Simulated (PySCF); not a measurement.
Mayer bond orders and bond lengths

Species: C₄H₅N₃.
Atom-mapped SMILES: `[CH3:1][c:2]1[cH:3][n:4][n:5][n:6][cH:7]1` (hydrogens: H8, H9, H10 on C1; H11 on C3; H12 on C7)

Cartesian coordinates in Å at the GFN2-xTB level; atoms count from 1:
```
atom  x, y, z in Å
C1    -1.584   -0.014   -0.474
C2    -0.160    0.006   -0.042
C3     0.761    0.959   -0.476
N4     2.026    0.933   -0.089
N5     2.447    0.014    0.712
N6     1.666   -0.903    1.175
C7     0.389   -0.936    0.828
H8    -1.903    0.972   -0.804
H9    -2.225   -0.352    0.338
H10   -1.703   -0.709   -1.306
H11    0.486    1.763   -1.147
H12   -0.200   -1.734    1.260
```

Bond orders from the PBE0/pcSseg-1 density (PySCF). Geometry: GFN2-xTB; no solvent, vibrations or thermal averaging.

(1) Where do the orders between heavy atoms depart from those drawn in the SMILES?

(2) Set the Mayer orders of the bonds beside their lengths.

Results:

(1) The largest departure is 0.169, at C7–C2 (drawn aromatic, 1.331), counting aromatic bonds as 1.5. The bonds drawn aromatic range from 1.33 to 1.44.

(2) 
```
  bond  drawn as  length (Å)  Mayer order
 C1–C2    single       1.488        1.046
 C2–C3  aromatic       1.394        1.337
 C3–N4  aromatic       1.324        1.433
 N4–N5  aromatic       1.290        1.362
 N5–N6  aromatic       1.290        1.358
 N6–C7  aromatic       1.323        1.436
 C7–C2  aromatic       1.395        1.331
 C1–H8    single       1.088        0.950
 C1–H9    single       1.088        0.947
C1–H10    single       1.091        0.939
C3–H11    single       1.082        0.985
C7–H12    single       1.082        0.987
```

Bonds between the same two heavy elements. C–C: lowest C1–C2 (1.046, 1.488 Å), highest C2–C3 (1.337, 1.394 Å). C–N: all 2 within 0.02 of one another (1.433 to 1.436). N–N: all 2 within 0.02 of one another (1.358 to 1.362).

Task: Sum the orders of all bonds at each heavy atom with more than one neighbour and set the sums beside the valence in the SMILES.

Result: C1 3.882 (drawn 4), C2 3.714 (drawn 4), C3 3.755 (drawn 4), N4 2.795 (drawn 3), N5 2.720 (drawn 3), N6 2.794 (drawn 3), C7 3.754 (drawn 4). Orders between atoms that aren't bonded are not in these sums.

Mayer orders depend on the basis set.

These values come from a run that also computed NMR shieldings. The run took 16 s (grids of density and orbitals included) on Arm Neoverse V2, one thread, shared host with 192 logical CPUs at a one-minute load of 81, and the process peaked at 0.69 GiB of memory.
